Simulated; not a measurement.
Input (RI-MP2/def2-QZVPPD):
A basis named .json is the Basis Set Exchange file of that set.

Input:
```yaml
crystal:
  periodic: [false, false, false]
  atoms:
    - {symbol: C, position_ang: [-0.62794851, 0.14455976, 0.02211786]}
    - {symbol: N, position_ang: [0.49295516, -0.32648534, -0.03155171]}
    - {symbol: H, position_ang: [-1.02369726, 1.16622664, 0.09804423]}
    - {symbol: H, position_ang: [1.34070217, 0.25181215, -0.00988943]}
basis:
  gaussian:
    orbitals: def2-QZVPPD.json
    fitting: {mean_field: def2-universal-jkfit, correlation: def2-QZVPPD-RIFIT.json}
magnetization: {spin_polarized: true, initial_magnetization: 1}
correlation: {method: mp2, electrons: outside_noble_gas}
```

Output:

```
Functional definition: HF
integrals: 0.10 GiB planned
188 factors; integrals over basis functions are off by at most 1.6e0 eV
444 factors; integrals over basis functions are off by at most 5.0e-1 eV
mean field: 0.36 GiB planned
mean field evaluation 1: about -2540.6725 eV, gradient 1.9e1 eV
mean field evaluation 2: about -2541.9324 eV, gradient 1.1e1 eV
mean field evaluation 4: about -2542.5435 eV, gradient 1.2e0 eV
mean field evaluation 8: about -2542.6031 eV, gradient 3.1e-1 eV
mean field evaluation 16: about -2542.6094 eV, gradient 5.9e-1 eV
mean field -2542.61927236 eV, -93.4395348099 hartree, gradient 1.8e-6 eV, S^2 0.823351; 2 other end points of the search recorded, 0 dependent functions left out
2 core orbitals not correlated
reference -2542.61927236 eV, -93.4395348099 hartree; 6, 5 occupied and 184, 185 virtual orbitals, 444 factors
second order -9.67210464 eV of doubles, -0.00000000 eV of singles
Total energy: -2552.29137699 eV, -93.7949780993 hartree
```

It need not be the lowest isomer of its formula.
